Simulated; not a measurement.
Results of a calculation; reference values are marked as such.
The mercury ion Hg+, configuration [Kr] 4d10 4f14 5s2 5p5 5d10 6s1 6d1 (not the ground configuration).

Code: a radial shooting solver on a logarithmic mesh with Libxc functionals. Model: Dirac Kohn-Sham, PBEsol, spin-unpolarised, spherical densities, finite nucleus; open shells fill j = l - 1/2 first; Fermi nuclear charge, rms radius 5.4648 fm.

Energy parts (eV):
total: -534674.42
kinetic: 616325.95
electron-nucleus: -1347164.43
Hartree: 206161.67
exchange-correlation: -9997.61

Orbitals (lengths in bohr, moments of r in powers of bohr):
orbital,occ.,eigenvalue (eV),<r^2>
1s1/2,2,-82988.49,0.0003812
2s1/2,2,-14714.48,0.005744
2p1/2,2,-14124.68,0.004055
2p3/2,4,-12178.10,0.005241
3s1/2,2,-3506.788,0.03728
3p1/2,2,-3239.819,0.03393
3p3/2,4,-2808.709,0.04033
3d3/2,4,-2364.430,0.03087
3d5/2,6,-2272.016,0.03260
4s1/2,2,-786.4603,0.1801
4p1/2,2,-671.8150,0.1833
4p3/2,4,-567.6118,0.2156
4d3/2,4,-379.6808,0.2264
4d5/2,6,-360.2453,0.2377
4f5/2,6,-118.2764,0.2762
4f7/2,8,-114.0749,0.2839
5s1/2,2,-137.2485,0.9056
5p1/2,2,-99.1132,1.052
5p3/2,3,-80.4364,1.266
5d3/2,4,-28.4591,2.179
5d5/2,6,-26.3807,2.339
6s1/2,1,-19.8523,6.112
6p1/2,0,-12.3208,9.217
6p3/2,0,-10.5827,11.48
6d3/2,1,-4.1878,35.54
6d5/2,0,-4.1070,36.89
7s1/2,0,-5.6008,37.69

The highest occupied level is 6d3/2 at -4.188 eV. The configuration is held as typed, so some empty levels lie below it. The density falls to 0.001 e/bohr^3 at r = 4.42 bohr.

Timing: the calculation behind this took 0.2 s of wall time on one thread (processor not recorded).
